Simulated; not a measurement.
Geometry optimisation, RKS B3LYP-D4/def2-SVP.

The input (input.yaml):

```yaml
crystal:
  periodic: [false, false, false]
  atoms:
    - { symbol: Al, position_ang: [0.041736, 0.222228, 0.143657] }
    - { symbol: C, position_ang: [0.018918, 0.149555, 2.103532] }
    - { symbol: H, position_ang: [-0.942093, -0.22697, 2.494674] }
    - { symbol: H, position_ang: [0.850133, -0.473928, 2.475201] }
    - { symbol: H, position_ang: [0.167038, 1.150618, 2.541118] }
    - { symbol: Cl, position_ang: [1.83981, 0.16813, -0.932093] }
    - { symbol: F, position_ang: [-1.35499, 0.493824, -0.717391] }
    - { symbol: F, position_ang: [-0.327264, -2.519265, 0.935457] }
    - { symbol: H, position_ang: [-0.255988, -2.123891, 1.771045] }
basis:
  gaussian: { orbitals: def2-SVP }
hamiltonian:
  xc: b3lyp
  dispersion: d4
relax:
  f_tol: 0.03
  max_steps: 50
output:
  orbitals: {}
```

Launched with:

```bash
$ dft run input.yaml --threads 2 --pin off --max-ram 3072MiB --backend cpu --events-out ev --progress --plain --runs-dir out
```

Where does it end, and by what steps?

The forces met the threshold. After 10 steps the energy has fallen by 0.371 eV; F8 moved furthest, 0.64 Å. Joined: Al1–F8 (2.88 → 2.05 Å).

| step | energy less start (eV) | largest force component (eV/Å) | accepted |
| --- | --- | --- | --- |
| 0 | 0.0000 | 0.354 | yes |
| 1 | -0.0751 | 1.529 | yes |
| 2 | -0.2217 | 1.215 | yes |
| 3 | -0.3285 | 0.299 | yes |
| 4 | -0.0237 | 2.394 | no |
| 5 | -0.3551 | 0.131 | yes |
| 6 | -0.3646 | 0.149 | yes |
| 7 | -0.3686 | 0.189 | yes |
| 8 | -0.3704 | 0.152 | yes |
| 9 | -0.3583 | 1.113 | no |
| 10 | -0.3711 | 0.018 | yes |

```xyz
9
Properties=species:S:1:pos:R:3
Al 0.028 -0.083 0.296
C 0.048 0.219 2.221
H -0.888 -0.085 2.723
H 0.894 -0.272 2.731
H 0.159 1.300 2.417
Cl 1.818 -0.010 -0.827
F -1.382 0.211 -0.552
F -0.231 -2.114 0.455
H -0.408 -2.326 1.351
```

Time of the run: 31 s on 2 threads of Intel(R) Xeon(R) Platinum 8259CL CPU @ 2.50GHz (Skylake/Cascade Lake), on a shared host, peak memory 0.23 GiB.
